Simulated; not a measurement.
Task: These are the eigenvalues of the occupied orbitals of an atom or ion with whole-number occupations (eV). Method: scalar-relativistic Kohn-Sham, BLYP, spin-polarised, spherical densities, finite nucleus; Fermi nuclear charge, rms radius of each element as measured or else 0.836 A^(1/3) + 0.57 fm; computed with a radial shooting solver on a logarithmic mesh with Libxc functionals.

orbital  eigenvalue
1s up     -113338.0
1s down   -113335.1
2s up     -23755.51
2s down   -23753.90
2p up     -20448.59
2p down   -20446.17
3s up     -8314.532
3s down   -8311.851
3p up     -7380.861
3p down   -7377.819
3d up     -6577.024
3d down   -6574.248
4s up     -4073.198
4s down   -4058.895
4p up     -3721.313

Which element is it, and in what charge state? The configuration may be excited. Open shells, if any, are filled with parallel spins first.

Result: Z = 90, thorium, charge +58: Th58+ in [Ar] 3d10 4s2 4p2. The list shows which subshells hold electrons but not how many an open one holds; the 1s level, -4165.1 hartree, gives Z - s = 91.3 by -(Z - s)^2/2, which with screening and relativity narrows Z to a few neighbours, and the depths of the outer levels then fix element, charge and occupations together.

The calculation behind this took 0.18 s (wall time) on one thread (processor not recorded).
